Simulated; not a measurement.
Valence configurations of neutral curium (all share [Rn]). Calculated with a radial shooting solver on a logarithmic mesh with Libxc functionals: scalar-relativistic Kohn-Sham, BLYP, spin-polarised, spherical densities, point nucleus; open shells are filled with parallel spins first (spin-orbit coupling, left out, can overturn this in heavy ions). Energies are relative to 5f7 6d1 7s2; eigenvalues in eV for spin up.

| valence | E (eV) | moment (Bohr magnetons) | e(5f) | e(6d) | e(7p) | e(7s) |
|---|---|---|---|---|---|---|
| 5f7 6d1 7s2 | 0.000 | 8 | -7.820 | -2.219 | - | -4.610 |
| 5f8 6d1 7s1 | 1.498 | 8 | -3.408 | -1.085 | - | -4.012 |
| 5f8 7s2 | -0.751 | 6 | -3.964 | - | - | -3.935 |
| 5f7 7s2 7p1 | 1.602 | 8 | -10.512 | - | -1.928 | -5.973 |
| 5f7 6d1 7s1.5 7p0.5 | 1.423 | 9 | -8.565 | -2.879 | -1.488 | -5.211 |
| 5f5 6d3 7s2 | 16.930 | 8 | -15.371 | -4.102 | - | -5.468 |
| 5f8 7s1 7p1 | 1.915 | 8 | -5.477 | - | -1.686 | -5.155 |
| 5f7.5 6d1 7s1 7p0.5 | 1.614 | 9 | -6.164 | -2.196 | -1.404 | -4.866 |
| 5f6 6d1 7s2 7p1 | 9.562 | 8 | -14.408 | -5.102 | -2.061 | -6.507 |
| 5f7 6d3 | 4.227 | 10 | -6.232 | -1.578 | - | - |

NIST lists [Rn] 5f7 6d1 7s2 as the ground configuration; this level of theory puts 5f8 7s2 lower, by 0.751 eV. The energies are those of spherical high-spin densities, not of single terms.

Cost: 10 timed runs behind this needed 0.49 to 0.64 s of wall time each (median 0.52 s), on one thread of Arm Neoverse N1. The hosts were shared with other jobs.
